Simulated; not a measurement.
Reactions of Cl₂FH₃O₂Si₂ (`O[SiH2]O[Si](F)(Cl)Cl`).

Program: an electronic-structure code. Geometries: PBE0-D4/def2-TZVP. ΔE: electronic, gas phase. CCSD(T)/CBS adds triple-zeta CCSD(T) − MP2 to the extrapolated MP2 energy (def2 sets, frozen cores). This one scheme is used for every species. Functionals use def2-TZVPP. def2 core potentials past Kr. For Sn outer-core shells are correlated without core-valence functions, which leaves a few kJ/mol of doubt a bond. One conformer a species, not always the lowest.

```
                                                                             reaction  B2PLYP (eV)
          `O[SiH2]O[Si](F)(Cl)Cl` + `FC[SiH3]` → `O[SiH2][SiH2]CF` + `O[Si](F)(Cl)Cl`         1.50
      `O[SiH2]O[Si](F)(Cl)Cl` + `CN[SiH2]O` → `CN([SiH2]O)[SiH2]O` + `O[Si](F)(Cl)Cl`         0.69
                  `O[SiH2]O[Si](F)(Cl)Cl` + `NC=O` → `O=CN[SiH2]O` + `O[Si](F)(Cl)Cl`         0.61
`O[SiH2]O[Si](F)(Cl)Cl` + `O[SiH2][SiH3]` → `O[SiH2]O[SiH2][SiH3]` + `O[Si](F)(Cl)Cl`         0.00
    `O[SiH2]O[Si](F)(Cl)Cl` + `[NH2][SnH3]` → `[NH2][SnH2][SiH2]O` + `O[Si](F)(Cl)Cl`         1.09
                `O[SiH2]O[Si](F)(Cl)Cl` + acetylene → `C#C[Si](F)(Cl)Cl` + `O[SiH2]O`         0.94
        `O[SiH2]O[Si](F)(Cl)Cl` + `S[SiH2]Cl` → `F[Si](Cl)(Cl)S[SiH2]Cl` + `O[SiH2]O`         0.77
          `O[SiH2]O[Si](F)(Cl)Cl` + `O[SiH2]S` → `O[SiH2]S[Si](F)(Cl)Cl` + `O[SiH2]O`         0.71
                        `O[SiH2]O[Si](F)(Cl)Cl` + H₂O → `O[Si](F)(Cl)Cl` + `O[SiH2]O`         0.16
                      `O[SiH2]O[Si](F)(Cl)Cl` + `SS` → `O[SiH2]SS` + `O[Si](F)(Cl)Cl`         0.67
```

**Question.** Give the CCSD(T)/CBS values in the same order. (Estimate.)

**Answer.** The calculation gave: 1.47, 0.63, 0.57, 0.00, 1.04, 0.97, 0.70, 0.65, 0.23, 0.64 eV.

Largest T1 diagnostic: 0.016, for `NC=O`.

Wall-clock times of runs on species here (3 to 15 atoms): PBE0-D4/def2-TZVPP single point (22 runs), 0.2 to 10 s each on 2 to 4 threads, plus one NVIDIA H100 GPU for 4 of the runs; PBE0-D4/def2-TZVP vibrational analysis (14 runs), 0.8 s to 2.4 min each on 2 to 4 threads. They ran on various AMD EPYC, Arm Neoverse and Intel Xeon processors (where recorded). Some hosts and some GPUs were shared, and the program was a development build.
